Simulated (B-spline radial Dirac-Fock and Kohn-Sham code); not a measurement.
## Diagram lines of Cf⁺

System: the Cf⁺ ion in the configuration [Rn] 5f11 (an excited configuration).

Input of the calculation (task.json; shells as n, l, electrons):

```json
{"items": [{
  "Z": 98,
  "q": 1,
  "cfg": [[1, 0, 2], [2, 0, 2], [2, 1, 6], [3, 0, 2], [3, 1, 6], [3, 2, 10], [4, 0, 2], [4, 1, 6], [4, 2, 10], [4, 3, 14], [5, 0, 2], [5, 1, 6], [5, 2, 10], [5, 3, 11], [6, 0, 2], [6, 1, 6]],
  "A": 251,
  "rrms": 5.8435,
  "do": ["binding"]
}]}
```

Command: `python xray_run.py task.json out`

The computed values come from an atomic code on a B-spline grid: Dirac-Fock ΔSCF + Breit + QED. A line energy is the difference of two single-hole energies; the list is a selection of electric-dipole transitions between resolved j subshells. Correlation energy is missing from these numbers.

| line | energy (eV) | wavelength (Å) |
| --- | --- | --- |
| K-P3 | 134912.1 | 0.091900 |
| K-P2 | 134899.3 | 0.091909 |
| K-O3 | 134676.4 | 0.092061 |
| K-O2 | 134593.5 | 0.092118 |
| Kβ2' | 133639.2 | 0.092775 |
| Kβ2'' | 133306.1 | 0.093007 |
| Kβ1 | 129810.0 | 0.095512 |
| Kβ3 | 128581.7 | 0.096424 |
| Kα1 | 115030.1 | 0.10778 |
| Kα2 | 109827.8 | 0.11289 |
| L1-P3 | 25995.9 | 0.47694 |
| L1-P2 | 25983.1 | 0.47717 |
